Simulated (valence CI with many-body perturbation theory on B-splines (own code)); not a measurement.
**Forbidden lines of Og⁶⁷⁺**

Method: configuration interaction combined with many-body perturbation theory (CI+MBPT): five valence electrons over a frozen Dirac-Fock core [Kr] 4d10, a basis of 7 s, 7 p, 7 d, 7 f, 4 g, 2 h functions for each j, with the one-electron correlation potential Σ1 (screened to all orders), the two-electron term Σ2, the three-electron term Σ3, Breit, model QED; selected single and double excitations, second order for the rest, scaled by the run's own slope (own B-spline code, finite nucleus).

The last digits are not significant, and no measured levels were compared; by estimate large intervals hold to a few tenths of a per cent, small ones and those within an open d or f shell to about a per cent. Among the levels kept, up to 980 cm⁻¹ of a level comes from second order outside the variational space, and about a tenth of that is noise between levels of different J, which matters for small intervals. Only levels of the ground parity were solved; by the run's estimate the other parity begins above the list, which can be wrong where configurations are misplaced. The start configuration was taken from a lighter ion of the sequence.

Lines 51 to 100 of 120 in falling wavelength, among levels below 2269000 cm⁻¹, chosen from the decays that carry over 1 % of a level's rate. Wavelengths and rates use the calculated energies. Electric multipoles are in the length gauge, E1 and E2 with the static RPA response of the core. S is in atomic units (e²a₀⁴ for E2 and M2, e²a₀⁶ for E3), for M1 in squared Bohr magnetons. Weak lines are less certain than strong ones. Lines between different terms over intervals too small for the method are left out, as are lines whose strength nearly cancels.

Levels are named by their leading jj configuration (3d3/2^4 stands for four electrons in 3d with j = 3/2), which in mixed levels can hold well under half, so a name can repeat and another be missing. Letters in brackets count levels of one name in rising energy.

| λ vac (nm) | Upper | Lower | Type | A (s⁻¹) | S (a.u.) |
| --- | --- | --- | --- | --- | --- |
| 24.59 | (4f5/2^3 4f7/2^2) J=9/2 [b] | (4f5/2^4 4f7/2) J=7/2 [b] | M1 | 2.91e+05 | 1.61e+00 |
| 24.30 | (4f5/2^3 4f7/2^2) J=13/2 [a] | (4f5/2^4 4f7/2) J=11/2 [a] | M1 | 7.04e+05 | 5.24e+00 |
| 24.27 | (4f5/2^3 4f7/2^2) J=5/2 [c] | (4f5/2^4 4f7/2) J=5/2 [b] | M1 | 2.00e+05 | 6.36e-01 |
| 23.99 | (4f5/2^3 4f7/2^2) J=11/2 [a] | (4f5/2^4 4f7/2) J=9/2 [a] | M1 | 1.32e+06 | 8.09e+00 |
| 23.98 | (4f5/2^4 4f7/2) J=7/2 [a] | (4f5/2^5) J=5/2 | M1 | 2.49e+06 | 1.02e+01 |
| 23.97 | (4f5/2^3 4f7/2^2) J=11/2 [d] | (4f5/2^4 4f7/2) J=11/2 [b] | M1 | 1.99e+05 | 1.22e+00 |
| 23.89 | (4f5/2^3 4f7/2^2) J=9/2 [d] | (4f5/2^4 4f7/2) J=9/2 [b] | M1 | 1.25e+05 | 6.32e-01 |
| 23.78 | (4f5/2^3 4f7/2^2) J=11/2 [c] | (4f5/2^4 4f7/2) J=9/2 [b] | M1 | 5.26e+05 | 3.14e+00 |
| 23.66 | (4f5/2^3 4f7/2^2) J=9/2 [c] | (4f5/2^4 4f7/2) J=7/2 [b] | M1 | 7.33e+05 | 3.60e+00 |
| 23.53 | (4f5/2^3 4f7/2^2) J=15/2 [a] | (4f5/2^4 4f7/2) J=15/2 | M1 | 1.94e+06 | 1.50e+01 |
| 23.13 | (4f5/2^4 4f7/2) J=5/2 [a] | (4f5/2^5) J=5/2 | M1 | 2.13e+06 | 5.86e+00 |
| 23.04 | (4f5/2^3 4f7/2^2) J=3/2 [a] | (4f5/2^4 4f7/2) J=1/2 | M1 | 1.71e+06 | 3.11e+00 |
| 22.99 | (4f5/2^3 4f7/2^2) J=1/2 [a] | (4f5/2^4 4f7/2) J=1/2 | M1 | 4.77e+05 | 4.30e-01 |
| 22.64 | (4f5/2^4 4f7/2) J=3/2 [a] | (4f5/2^5) J=5/2 | M1 | 1.29e+06 | 2.22e+00 |
| 22.62 | (4f5/2^3 4f7/2^2) J=15/2 [b] | (4f5/2^4 4f7/2) J=13/2 | M1 | 9.89e+05 | 6.79e+00 |
| 22.61 | (4f5/2^3 4f7/2^2) J=17/2 [a] | (4f5/2^4 4f7/2) J=15/2 | M1 | 1.49e+06 | 1.15e+01 |
| 22.60 | (4f5/2^3 4f7/2^2) J=7/2 [c] | (4f5/2^4 4f7/2) J=9/2 [b] | M1 | 5.35e+05 | 1.83e+00 |
| 22.59 | (4f5/2^3 4f7/2^2) J=5/2 [a] | (4f5/2^4 4f7/2) J=3/2 [a] | M1 | 1.35e+06 | 3.46e+00 |
| 22.53 | (4f5/2^3 4f7/2^2) J=13/2 [a] | (4f5/2^4 4f7/2) J=15/2 | M1 | 2.98e+04 | 1.77e-01 |
| 22.39 | (4f5/2^3 4f7/2^2) J=9/2 [d] | (4f5/2^4 4f7/2) J=7/2 [b] | M1 | 3.07e+05 | 1.28e+00 |
| 22.25 | (4f5/2^3 4f7/2^2) J=9/2 [a] | (4f5/2^4 4f7/2) J=7/2 [a] | M1 | 4.00e+06 | 1.63e+01 |
| 22.12 | (4f5/2^3 4f7/2^2) J=5/2 [a] | (4f5/2^4 4f7/2) J=5/2 [a] | M1 | 1.63e+06 | 3.92e+00 |
| 22.08 | (4f5/2^3 4f7/2^2) J=11/2 [d] | (4f5/2^4 4f7/2) J=9/2 [b] | M1 | 8.49e+04 | 4.07e-01 |
| 22.08 | (4f5/2^3 4f7/2^2) J=13/2 [b] | (4f5/2^4 4f7/2) J=13/2 | M1 | 2.74e+05 | 1.53e+00 |
| 22.05 | (4f5/2^3 4f7/2^2) J=11/2 [b] | (4f5/2^4 4f7/2) J=13/2 | M1 | 1.15e+05 | 5.48e-01 |
| 22.03 | (4f5/2^3 4f7/2^2) J=7/2 [b] | (4f5/2^4 4f7/2) J=9/2 [a] | M1 | 1.24e+06 | 3.92e+00 |
| 21.94 | (4f5/2^3 4f7/2^2) J=9/2 [b] | (4f5/2^4 4f7/2) J=9/2 [a] | M1 | 8.62e+05 | 3.37e+00 |
| 21.84 | (4f5/2^3 4f7/2^2) J=5/2 [c] | (4f5/2^4 4f7/2) J=7/2 [b] | M1 | 2.53e+05 | 5.86e-01 |
| 21.83 | (4f5/2^3 4f7/2^2) J=7/2 [a] | (4f5/2^4 4f7/2) J=5/2 [a] | M1 | 2.37e+06 | 7.31e+00 |
| 21.82 | (4f5/2^3 4f7/2^2) J=3/2 [a] | (4f5/2^4 4f7/2) J=3/2 [a] | M1 | 1.00e+06 | 1.54e+00 |
| 21.80 | (4f5/2^3 4f7/2^2) J=9/2 [c] | (4f5/2^4 4f7/2) J=11/2 [a] | M1 | 3.70e+05 | 1.42e+00 |
| 21.77 | (4f5/2^3 4f7/2^2) J=1/2 [a] | (4f5/2^4 4f7/2) J=3/2 [a] | M1 | 2.70e+06 | 2.06e+00 |
| 21.73 | (4f5/2^3 4f7/2^2) J=13/2 [b] | (4f5/2^4 4f7/2) J=11/2 [a] | M1 | 3.64e+04 | 1.94e-01 |
| 21.70 | (4f5/2^3 4f7/2^2) J=11/2 [b] | (4f5/2^4 4f7/2) J=11/2 [a] | M1 | 6.04e+05 | 2.74e+00 |
| 21.45 | (4f5/2^4 4f7/2) J=1/2 | (4f5/2^5) J=5/2 | E2 | 3.90e+02 | 3.16e-04 |
| 21.40 | (4f5/2^3 4f7/2^2) J=5/2 [a] | (4f5/2^4 4f7/2) J=7/2 [a] | M1 | 1.47e+06 | 3.20e+00 |
| 21.38 | (4f5/2^3 4f7/2^2) J=3/2 [a] | (4f5/2^4 4f7/2) J=5/2 [a] | M1 | 2.67e+05 | 3.87e-01 |
| 21.25 | (4f5/2^3 4f7/2^2) J=7/2 [c] | (4f5/2^4 4f7/2) J=7/2 [b] | M1 | 5.22e+05 | 1.48e+00 |
| 21.22 | (4f5/2^3 4f7/2^2) J=13/2 [c] | (4f5/2^4 4f7/2) J=11/2 [a] | M1 | 5.68e+05 | 2.82e+00 |
| 21.20 | (4f5/2^3 4f7/2^2) J=9/2 [c] | (4f5/2^4 4f7/2) J=9/2 [a] | M1 | 1.90e+04 | 6.69e-02 |
| 21.13 | (4f5/2^3 4f7/2^2) J=7/2 [a] | (4f5/2^4 4f7/2) J=7/2 [a] | M1 | 9.23e+05 | 2.58e+00 |
| 21.10 | (4f5/2^3 4f7/2^2) J=11/2 [b] | (4f5/2^4 4f7/2) J=9/2 [a] | M1 | 7.43e+04 | 3.11e-01 |
| 20.79 | (4f5/2^3 4f7/2^2) J=5/2 [b] | (4f5/2^4 4f7/2) J=3/2 [a] | M1 | 6.26e+05 | 1.25e+00 |
| 20.75 | (4f5/2^3 4f7/2^2) J=19/2 | (4f5/2^4 4f7/2) J=15/2 | E2 | 1.04e+02 | 7.14e-04 |
| 20.72 | (4f5/2^3 4f7/2^2) J=9/2 [d] | (4f5/2^4 4f7/2) J=11/2 [a] | M1 | 7.00e+05 | 2.31e+00 |
| 20.63 | (4f5/2^3 4f7/2^2) J=11/2 [c] | (4f5/2^4 4f7/2) J=11/2 [a] | M1 | 1.16e+05 | 4.54e-01 |
| 20.62 | (4f5/2^4 4f7/2) J=9/2 [a] | (4f5/2^5) J=5/2 | E2 | 2.41e+02 | 8.03e-04 |
| 20.61 | (4f5/2^3 4f7/2^2) J=3/2 [b] | (4f5/2^4 4f7/2) J=1/2 | M1 | 2.22e+05 | 2.88e-01 |
| 20.44 | (4f5/2^3 4f7/2^2) J=17/2 [b] | (4f5/2^4 4f7/2) J=15/2 | M1 | 2.40e+03 | 1.37e-02 |
| 20.39 | (4f5/2^3 4f7/2^2) J=5/2 [b] | (4f5/2^4 4f7/2) J=5/2 [a] | M1 | 1.84e+06 | 3.46e+00 |

Timing: the calculation behind this needed 4.1 min of wall time on one thread of Intel Xeon at 2.3 GHz. The host was shared with other jobs, which can slow a run.
